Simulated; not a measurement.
All-electron atom: Fl in [Rn] 5f14 6d10 7s1 7p2 7d1 (a chosen configuration; the ground configuration is not known). All-electron calculation, Dirac Kohn-Sham, PBE, spin-unpolarised, spherical densities, finite nucleus; open shells fill j = l - 1/2 first; Fermi nuclear charge, rms radius 6.1 fm (estimated from 0.836 A^(1/3) + 0.57 fm). Program: a radial shooting solver on a logarithmic mesh with Libxc functionals.

Normalised radial functions P(r) = r R(r) (large component), r in bohr:

r	6d3/2
0.0008972	0.0001
0.00107	0.0001
0.001286	0.0002
0.001533	0.0003
0.001829	0.0004
0.00218	0.0006
0.002621	0.0008
0.003125	0.0012
0.003727	0.0018
0.004444	0.0026
0.005342	0.0039
0.00637	0.0058
0.007595	0.0085
0.009057	0.0125
0.01089	0.0186
0.01298	0.0270
0.01548	0.0389
0.01846	0.0552
0.02219	0.0781
0.02646	0.1062
0.03155	0.1401
0.03762	0.1778
0.04522	0.2161
0.05392	0.2431
0.0643	0.2486
0.07667	0.2190
0.09216	0.1393
0.1099	0.0166
0.131	-0.1326
0.1563	-0.2679
0.1878	-0.3353
0.224	-0.2800
0.2671	-0.0980
0.3185	0.1614
0.3828	0.4038
0.4565	0.4896
0.5443	0.3655
0.6491	0.0551
0.7802	-0.3579
0.9303	-0.7058
1.109	-0.9119
1.323	-0.9464
1.59	-0.8328
1.896	-0.6454
2.261	-0.4440
2.696	-0.2709
3.241	-0.1409
3.864	-0.0651
4.608	-0.0255
5.495	-0.0082
6.605	-0.0020
7.876	-0.0004
9.391	-0.0001
11.2	0.0000
13.46	0.0000
16.05	0.0000
19.14	0.0000
22.82	0.0000
27.43	0.0000
32.71	0.0000

6d3/2: eigenvalue -23.435 eV, 3 radial nodes at r = 0.112, 0.286, 0.666 bohr, <r> = 1.48 bohr, 90 % of the charge inside 2.19 bohr.

Timing: the calculation behind this took 0.38 s (wall time) on one thread (processor not recorded).
